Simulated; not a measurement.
Reactions of `[OH][GeH3]`.

Computed with an electronic-structure code on PBE0-D4/def2-TZVP structures; ΔE is electronic, products minus reactants. CBS: MP2 limit from def2 TZ/QZ plus the TZ coupled-cluster correction, frozen cores. This one scheme is used for every species, atoms too. Open shells (•) are unrestricted, without spin–orbit coupling. For Ge outer-core shells are correlated without core-valence functions, so the limit isn't a true one: a few kJ/mol of doubt a bond, and 10 to 20 or more in all where bonds break to atoms. Scalar relativity is left out up to krypton. One conformer a species, not always the lowest.

Order these by ΔE at CCSD(T)/CBS, lowest first. (An estimate is asked.)
A. `[OH][GeH3]` + `CBCC#CC` → `CC#[C][GeH3]` + `CBCO`
B. `[OH][GeH3]` + `F[C](F)F`• → `[OH][GeH2]`• + `FC(F)F`
C. `[OH][GeH3]` + `N=C=O` → `O=C=[N][GeH3]` + H₂O
D. `[OH][GeH3]` + `C#CCS(=O)(=O)c1ccccc1` → `C#[C][GeH2][OH]` + `CS(=O)(=O)c1ccccc1`
E. `[OH][GeH3]` + `[OH][GeH]([Cl])[Cl]` → `[Cl][GeH]([Cl])[GeH3]` + `OO`
F. `[OH][GeH3]` + `BC(=C)O` → `BC(=C)[O][GeH3]` + H₂O
G. `[OH][GeH3]` + `CNC` → `C[N](C)[GeH3]` + H₂O
H. `[OH][GeH3]` + H• → `[OH][GeH2]`• + H₂

B (-99.1 kJ/mol), H (-80.8 kJ/mol), D (-51.3 kJ/mol), C (-26.2 kJ/mol), F (-2.8 kJ/mol), G (+15.2 kJ/mol), A (+76.9 kJ/mol), E (+367.1 kJ/mol).

Largest T1 diagnostic: 0.018, for `N=C=O`.

Wall-clock times of runs on species here (2 to 20 atoms): PBE0-D4/def2-TZVP relaxation (21 runs), 0.15 to 92 s each on 2 to 4 threads, plus one NVIDIA H100 GPU for 2 of the runs; PBE0-D4/def2-TZVP vibrational analysis (16 runs), 0.15 s to 6.5 min each on 2 to 4 threads. They ran on various AMD EPYC, Arm Neoverse and Intel Xeon processors (where recorded). Some hosts and some GPUs were shared, and the program was a development build.
